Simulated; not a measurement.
All-electron atom: the thorium ion Th3+ in [Rn] 7p1 (not the ground configuration). All-electron calculation, Dirac Kohn-Sham, exchange-only PBE, spin-unpolarised, spherical densities, finite nucleus; open shells fill j = l - 1/2 first; Fermi nuclear charge, rms radius 5.7848 fm. Program: a radial shooting solver on a logarithmic mesh with Libxc functionals.

Unscreened Slater integrals over Kohn-Sham orbitals (cm^-1). Large and small components are both included. Empty in this configuration: 7p3/2.

integral          value
F0(7p1/2,7p1/2)   51717
F0(7p1/2,6p3/2)   62767
G2(7p1/2,6p3/2)  5374.4
F0(7p1/2,6p1/2)   63761
G0(7p1/2,6p1/2)  3430.2
F0(7p1/2,6s1/2)   64592
G1(7p1/2,6s1/2)  5457.0
F0(7p1/2,7p3/2)   49300
G2(7p1/2,7p3/2)   26113
F0(6p3/2,6p3/2)  104500
F2(6p3/2,6p3/2)   57468
F0(6p3/2,6p1/2)  109920
G2(6p3/2,6p1/2)   57536
F0(6p3/2,6s1/2)  114290
G1(6p3/2,6s1/2)   68977
F0(6p3/2,7p3/2)   58218
F2(6p3/2,7p3/2)   17668
G0(6p3/2,7p3/2)  3257.3
G2(6p3/2,7p3/2)  4685.1
F0(6p1/2,6p1/2)  116750
F0(6p1/2,6s1/2)  122400
G1(6p1/2,6s1/2)   84170
F0(6p1/2,7p3/2)   59083
G2(6p1/2,7p3/2)  4971.4
F0(6s1/2,6s1/2)  129250
F0(6s1/2,7p3/2)   59804
G1(6s1/2,7p3/2)  6162.5
F0(7p3/2,7p3/2)   47329
F2(7p3/2,7p3/2)   26224

Timing: the run behind this needed 0.24 s (wall time) on one thread (processor not recorded).
